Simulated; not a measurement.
A run for the program: U-wB97X-V/cc-pVTZ on GaH5O (SMILES O.[GaH3]), a point of a bond scan (R = 1.259 Å).

Input:
```yaml
crystal:
  periodic: [false, false, false]
  atoms:
    - {symbol: Ga, position_ang: [-0.45035278, 0.23176608, -0.07145604]}
    - {symbol: H, position_ang: [-0.61357509, 0.61349344, 1.11760502]}
    - {symbol: H, position_ang: [0.14123042, 1.26273649, -1.11585189]}
    - {symbol: H, position_ang: [-1.22397120, -1.02507863, -0.61947991]}
    - {symbol: O, position_ang: [1.46732448, -0.83528233, 0.30113237]}
    - {symbol: H, position_ang: [2.14119753, -0.23298389, 0.63996426]}
    - {symbol: H, position_ang: [1.81826432, -1.21608917, -0.51342440]}
basis:
  gaussian:
    orbitals: cc-pVTZ
hamiltonian:
  xc: {name: wB97X-V}
magnetization: {spin_polarized: true, initial_magnetization: 0}
```

The head of its log:

```
WARN dft: RAYON_NUM_THREADS=1 ignored (pool sized by the plan → 1); use --threads N
Functional definition: wB97X-V
integrals: 0.07 GiB planned
859 factors; their error is unknown
integrals: 0.10 GiB planned
214 factors; integrals over basis functions are off by at most 6.1e-6 eV
mean field: 0.93 GiB planned
mean field evaluation 1: about -54498.8236 eV, gradient 2.9e1 eV
mean field evaluation 2: about -54498.9614 eV, gradient 2.9e1 eV
```

Question: What total energy does the run end on?

Answer: -2002.8929 hartree.
